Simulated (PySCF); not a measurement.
3,4-difluoro-2H-oxete (C3H2F2O), SMILES C1(=C(F)CO1)F. Geometry optimised at B3LYP-D3(BJ)/def2-SVP.

Computed equilibrium geometry at B3LYP-D3(BJ)/def2-SVP (PySCF confirms it by a frequency run) as bond lengths and angles, and its point group:
point group Cs.
Atoms: F1 C2 C3 F4 O5 C6 H7 H8. Bonds (Å): F1–C2 1.323, C2–C3 1.338, C2–C6 1.509, C3–F4 1.302, C3–O5 1.372, O5–C6 1.478, C6–H7 1.100, C6–H8 1.100. Bond angles (°): F1–C2–C3 138.5, F1–C2–C6 134.4, C3–C2–C6 87.1, C2–C3–F4 140.8, C2–C3–O5 98.7, F4–C3–O5 120.5, C3–O5–C6 87.1, C2–C6–O5 87.0, C2–C6–H7 117.5, C2–C6–H8 117.5, O5–C6–H7 110.0, O5–C6–H8 110.0, H7–C6–H8 111.7.
Charge 0, spin multiplicity 1.
